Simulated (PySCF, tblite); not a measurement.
C₃H₁₀GeSi.
Numbering: `[GeH3:1][SiH2:2][CH:3]1[CH2:4][CH2:5]1` (hydrogens: H6, H7, H8 on Ge1; H9, H10 on Si2; H11 on C3; H12, H13 on C4; H14, H15 on C5)

Jobs on this species (15 atoms, 74 electrons) with PySCF (density fitting) and tblite. Hardware of each: an Intel Xeon at 2.50 GHz with one thread, on a shared host. Times come from a shared host and carry two figures at best.

| level and settings | work | basis functions | SCF cycles | wall time |
| --- | --- | --- | --- | --- |
| GFN2-xTB | Hessian by finite differences | – | – | – |
| PBE0/def2-SVPD | 8 singlets by full TDDFT, 3 Tamm–Dancoff triplets, polarisability, density and orbital grids written | 202 | ? | ? |
| GFN2-xTB | L-BFGS relaxation | – | – | – |
| PBE0/pcSseg-1 | shieldings, ring-centre shieldings, charges and field gradients | 166 | 10 | 61 s |

Q: Fill in the missing figures.

A: 
- PBE0/def2-SVPD; 8 singlets by full TDDFT, 3 Tamm–Dancoff triplets, polarisability, density and orbital grids written: 1.7 min, 10 SCF cycles
